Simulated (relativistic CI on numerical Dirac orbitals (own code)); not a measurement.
## Forbidden transitions in Ds35+

These numbers are calculated, not measured: Dirac-Coulomb-Breit CI, KLI orbitals optimised for each configuration, QED by a radiative potential, unscaled Slater integrals (own radial code, finite nucleus).

Configuration list (outside the closed core [Kr] 4d10 4f14): 5s2 5p6 5d7, 5s2 5p6 5d6 5f, 5s2 5p5 5d8, 5s2 5p4 5d9, 5s2 5p6 5d6 6s, 5s2 5p6 5d6 5g, 5s 5p6 5d8, 5s2 5p6 5d5 5f 6s, 5s2 5p6 5d6 6p, 5s2 5p6 5d5 6s2, 5p6 5d9, 5s2 5p6 5d6 6d, 5s2 5p6 5d5 6p2, 5s 5p5 5d9, 5s2 5p6 5d6 7s, 5s 5p6 5d6 6s2. Levels of other configurations are missing.

```
λ vac (nm)                         Lower                          Upper  Type   A (s⁻¹)        gf  Branching (%)
    6.2308       5s2 5p6 5d7 2H_11/2 [9]  5s2 5p6 5d6 5f 2K°_15/2 [110]    M2  2.85e+04  2.65e-07           12.2
    28.438        5s2 5p6 5d7 4P_3/2 [6]        5s2 5p6 5d7 2D_5/2 [18]    M1  2.84e+04  2.07e-06            4.9
    28.937        5s2 5p6 5d7 4P_5/2 [7]        5s2 5p6 5d7 2D_5/2 [18]    M1  1.76e+05  1.32e-05           30.5
    28.939        5s2 5p6 5d7 2P_3/2 [2]        5s2 5p6 5d7 2D_3/2 [12]    M1  4.47e+04  2.24e-06           27.3
    30.748        5s2 5p6 5d7 2D_5/2 [3]        5s2 5p6 5d7 2D_3/2 [12]    M1  1.16e+05  6.57e-06           70.8
    31.154        5s2 5p6 5d7 4F_9/2 [1]        5s2 5p6 5d7 2F_7/2 [10]    M1  1.92e+04  2.23e-06           32.3
    31.548       5s2 5p6 5d7 2F_7/2 [10]        5s2 5p6 5d7 2D_5/2 [18]    M1  6.52e+04  5.84e-06           11.3
    31.832        5s2 5p6 5d7 4F_7/2 [4]        5s2 5p6 5d7 2G_7/2 [17]    M1  1.34e+05  1.62e-05           28.7
    32.227       5s2 5p6 5d7 2F_5/2 [11]        5s2 5p6 5d7 2D_5/2 [18]    M1  1.70e+05  1.59e-05           29.6
    32.569        5s2 5p6 5d7 4F_9/2 [1]        5s2 5p6 5d7 2H_11/2 [9]    M1  2.33e+04  4.45e-06           96.2
    33.205       5s2 5p6 5d7 4F_5/2 [13]        5s2 5p6 5d7 2D_3/2 [19]    M1  7.04e+05  4.66e-05           61.0
    33.363        5s2 5p6 5d7 2P_3/2 [2]        5s2 5p6 5d7 2F_5/2 [11]    M1  1.76e+04  1.76e-06           15.0
    33.915        5s2 5p6 5d7 4F_9/2 [5]        5s2 5p6 5d7 2G_7/2 [17]    M1  1.81e+05  2.50e-05           39.0
    34.229       5s2 5p6 5d7 4P_3/2 [14]        5s2 5p6 5d7 2D_3/2 [19]    M1  3.65e+05  2.56e-05           31.6
    34.401        5s2 5p6 5d7 4F_9/2 [5]        5s2 5p6 5d7 2H_9/2 [16]    M1  2.60e+05  4.61e-05           56.7
    35.217        5s2 5p6 5d7 4P_3/2 [6]        5s2 5p6 5d7 4P_1/2 [15]    M1  1.31e+05  4.89e-06           23.7
    35.234  5s2 5p6 5d6 5f 4H°_11/2 [25]   5s2 5p6 5d6 5f 4H°_13/2 [75]    M1  9.91e+04  2.58e-05            3.2
    35.318        5s2 5p6 5d7 4F_9/2 [1]         5s2 5p6 5d7 4F_9/2 [5]    M1  2.70e+05  5.05e-05           99.7
    35.371        5s2 5p6 5d7 4F_7/2 [4]        5s2 5p6 5d7 4F_5/2 [13]    M1  7.08e+05  7.97e-05           82.0
    35.789        5s2 5p6 5d7 2D_5/2 [3]        5s2 5p6 5d7 2F_5/2 [11]    M1  9.68e+04  1.12e-05           82.6
    36.044       5s2 5p6 5d7 4P_1/2 [15]        5s2 5p6 5d7 2D_3/2 [19]    M1  6.16e+04  4.80e-06            5.3
    36.332        5s2 5p6 5d7 2P_1/2 [8]        5s2 5p6 5d7 4P_1/2 [15]    M1  4.17e+05  1.65e-05           75.1
    36.407  5s2 5p6 5d6 5f 4H°_13/2 [33]   5s2 5p6 5d6 5f 4H°_13/2 [88]    M1  5.57e+04  1.55e-05            5.4
    36.666        5s2 5p6 5d7 2D_5/2 [3]        5s2 5p6 5d7 2F_7/2 [10]    M1  3.76e+04  6.07e-06           63.4
    37.141        5s2 5p6 5d7 4P_3/2 [6]        5s2 5p6 5d7 4P_3/2 [14]    M1  3.61e+05  2.99e-05           49.8
    37.438        5s2 5p6 5d7 2P_3/2 [2]         5s2 5p6 5d7 2P_1/2 [8]    M1  3.19e+05  1.34e-05           99.5
    37.483       5s2 5p6 5d7 2H_11/2 [9]        5s2 5p6 5d7 2H_9/2 [16]    M1  1.56e+05  3.28e-05           34.0
    37.809       5s2 5p6 5d7 2D_3/2 [12]        5s2 5p6 5d7 2D_5/2 [18]    M1  1.23e+05  1.58e-05           21.4
    37.814        5s2 5p6 5d7 2P_3/2 [2]         5s2 5p6 5d7 4P_5/2 [7]    M1  1.29e+05  1.65e-05           49.8
    37.901        5s2 5p6 5d7 4F_9/2 [1]         5s2 5p6 5d7 4F_7/2 [4]    M1  4.31e+05  7.42e-05           90.8
    37.997        5s2 5p6 5d7 4P_5/2 [7]        5s2 5p6 5d7 4P_3/2 [14]    M1  3.40e+05  2.95e-05           47.0
    38.427        5s2 5p6 5d7 4P_3/2 [6]        5s2 5p6 5d7 4F_5/2 [13]    M1  9.32e+04  1.24e-05           10.8
    38.701        5s2 5p6 5d7 2P_3/2 [2]         5s2 5p6 5d7 4P_3/2 [6]    M1  2.08e+05  1.87e-05           47.6
    38.704  5s2 5p6 5d6 5f 4H°_13/2 [33]   5s2 5p6 5d6 5f 4H°_13/2 [75]    M1  1.02e+05  3.22e-05            3.3
    38.909       5s2 5p6 5d7 2F_7/2 [10]        5s2 5p6 5d7 2G_7/2 [17]    M1  7.23e+04  1.31e-05           15.6
    39.055  5s2 5p6 5d6 5f 4H°_13/2 [33]   5s2 5p6 5d6 5f 4K°_15/2 [74]    M1  3.52e+04  1.29e-05           86.1
    39.116  5s2 5p6 5d6 5f 4I°_15/2 [39]  5s2 5p6 5d6 5f 2K°_15/2 [110]    M1  1.93e+05  7.08e-05           82.5
    39.343        5s2 5p6 5d7 4P_5/2 [7]        5s2 5p6 5d7 4F_5/2 [13]    M1  4.41e+04  6.14e-06            5.1
    39.550       5s2 5p6 5d7 2F_7/2 [10]        5s2 5p6 5d7 2H_9/2 [16]    M1  3.66e+04  8.57e-06            8.0
    39.947       5s2 5p6 5d7 2F_5/2 [11]        5s2 5p6 5d7 2G_7/2 [17]    M1  6.27e+04  1.20e-05           13.5
    40.159  5s2 5p6 5d6 5f 4H°_13/2 [38]  5s2 5p6 5d6 5f 2K°_15/2 [101]    M1  2.16e+04  8.35e-06           21.9
    40.961        5s2 5p6 5d7 2D_5/2 [3]         5s2 5p6 5d7 4P_5/2 [7]    M1  1.27e+05  1.92e-05           49.2
    41.797  5s2 5p6 5d6 5f 4I°_15/2 [39]  5s2 5p6 5d6 5f 2K°_15/2 [101]    M1  5.77e+04  2.42e-05           58.4
    42.004        5s2 5p6 5d7 2D_5/2 [3]         5s2 5p6 5d7 4P_3/2 [6]    M1  2.28e+05  2.42e-05           52.3
    46.384        5s2 5p6 5d7 2D_5/2 [3]         5s2 5p6 5d7 4F_7/2 [4]    M1  4.35e+04  1.12e-05            9.2
```

Terms are leading LS components. Brackets give the number of a level in order of energy, since labels repeat. The list gives strong lines, with weight on those to low levels, among the lowest 200 of 2878 levels, so that lines to higher ones, which can be the strongest, are missing. Levels whose partners in the same complex of configurations lie outside the list can be far off, and so can their lines. Rates are taken at the computed energies, electric ones in the length gauge.

At this charge energies of transitions that change n are usually good to better than 1 %, and those within a shell (Δn = 0) to a few per cent. Terms inside the open d or f shell come out 10 to 20 % too wide with unscaled integrals.

LS names give the leading component of a level, which can be under half, so a name can repeat, a term be missing and a line seem to break the LS rules.

Time and hardware: the calculation behind this took 1.7 s (wall time) on one thread (processor not recorded).
